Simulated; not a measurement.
CH₃Si, charge +1, singlet, geometry from GFN2-xTB (a state made from the parent by changing its charge).

The program was given this input:
Input:
```yaml
crystal:
  periodic: [false, false, false]
  atoms:
    - {symbol: C, position_ang: [-1.08417464, 0.00728085, -0.00679304]}
    - {symbol: Si, position_ang: [0.78388073, -0.00526421, 0.00491151]}
    - {symbol: H, position_ang: [-1.48875612, -0.60148259, -0.82507737]}
    - {symbol: H, position_ang: [-1.48220116, 1.02217807, -0.13099801]}
    - {symbol: H, position_ang: [-1.49832506, -0.39068170, 0.92807251]}
basis:
  gaussian:
    orbitals: 6-31G__.json
total_charge: 1
magnetization: {spin_polarized: false}
correlation: {method: mp2}
```
The basis file holds 6-31G** in the JSON format of the Basis Set Exchange.

**Question.** What does this run give for the total energy, MP2 correlation energy, number of basis functions?

**Answer.** 
| Property | Value |
|---|---|
| total energy | -656.840159 Ry |
| MP2 correlation energy | -0.2026 Eh |
| number of basis functions | 49 |
